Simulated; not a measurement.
Relaxation path of SiCl(OH)3 (start shape: seesaw, trans O/O). Method: PBE0-D3(BJ)/def2-TZVP, restricted.

```xyz
8

Si    -0.3741    -0.2406    -0.1099
O     -0.3741    -0.2406     1.7373
H     -1.2532    -0.2406     2.1473
O     -0.3741    -0.2406    -1.9571
H      0.5050    -0.2406    -2.3670
O      1.4731    -0.2406    -0.1099
H      1.8830    -0.2406     0.7692
Cl    -1.4856     1.6845    -0.1099
```
Charge 0, spin multiplicity 1.

Energy above the end point at the optimiser's evaluations (trial steps that it rejected included):

```json
[
 {"evaluation": "1", "kcal/mol": "93.96"},
 {"evaluation": "2", "kcal/mol": "55.98"},
 {"evaluation": "3", "kcal/mol": "25.80"},
 {"evaluation": "4", "kcal/mol": "12.63"},
 {"evaluation": "5", "kcal/mol": "4.50"},
 {"evaluation": "6", "kcal/mol": "1.02"},
 {"evaluation": "7", "kcal/mol": "0.45"},
 {"evaluation": "8", "kcal/mol": "0.35"},
 {"evaluation": "9", "kcal/mol": "0.29"},
 {"evaluation": "10", "kcal/mol": "0.11"},
 {"evaluation": "11", "kcal/mol": "0.34"},
 {"evaluation": "12", "kcal/mol": "0.08"},
 {"evaluation": "13", "kcal/mol": "0.15"},
 {"evaluation": "14", "kcal/mol": "0.05"},
 {"evaluation": "15", "kcal/mol": "0.04"},
 {"evaluation": "16", "kcal/mol": "0.02"},
 {"evaluation": "17", "kcal/mol": "0.00"},
 {"evaluation": "18", "kcal/mol": "0.00"},
 {"evaluation": "19", "kcal/mol": "0.00"},
 {"evaluation": "20", "kcal/mol": "0.00"}
]
```

Distances along the way (Å):

```
evaluation  Si1–O4  Si1–O6  Si1–O2
----------  ------  ------  ------
1             1.85    1.85    1.85
4             1.63    1.62    1.64
8             1.62    1.62    1.63
12            1.62    1.62    1.63
16            1.62    1.62    1.63
20            1.62    1.62    1.63
```

Outcome: the intended bonds are there, in a shape that is tetrahedral; minimum (C1). Another start of this set ends 0.47 kcal/mol lower at this level (tetrahedral; that end against this one: another conformation, Cl–Si–O–H torsions 54° against 42/80/162°; C3).
